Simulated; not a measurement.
All-electron atom: the promethium ion Pm3+ in [Kr] 4d10 4f4 5s1.75 5p6 6s0.25 (fractional occupations, a model configuration). Calculated with a radial shooting solver on a logarithmic mesh with Libxc functionals: Dirac Kohn-Sham, revPBE, spin-unpolarised, spherical densities, finite nucleus; open shells fill j = l - 1/2 first; Fermi nuclear charge, rms radius 4.962 fm.

Radial electron density D(r) = 4 pi r^2 rho(r):

| r (bohr) | D(r) (e/bohr) |
|---|---|
| 0.00367 | 25.43 |
| 0.004934 | 37.03 |
| 0.006688 | 51.59 |
| 0.008991 | 66.40 |
| 0.01219 | 78.37 |
| 0.01638 | 82.57 |
| 0.02203 | 78.46 |
| 0.02985 | 72.71 |
| 0.04014 | 77.94 |
| 0.05439 | 96.31 |
| 0.07313 | 106.4 |
| 0.09832 | 92.31 |
| 0.1333 | 79.17 |
| 0.1792 | 90.60 |
| 0.2428 | 83.16 |
| 0.3264 | 46.26 |
| 0.4389 | 37.45 |
| 0.5948 | 42.00 |
| 0.7997 | 25.60 |
| 1.084 | 12.56 |
| 1.457 | 8.544 |
| 1.959 | 4.028 |
| 2.655 | 0.9212 |
| 3.57 | 0.1618 |
| 4.838 | 0.02777 |
| 6.505 | 0.002085 |

D(r) has 4 maxima, at r = 0.0163, 0.0714, 0.200, 0.553 bohr, and minima at 0.0313, 0.132, 0.402 bohr, inside which lie 2.02, 11.22, 29.21 electrons.

Cost: the calculation behind this took 0.21 s of wall time on one thread (processor not recorded).
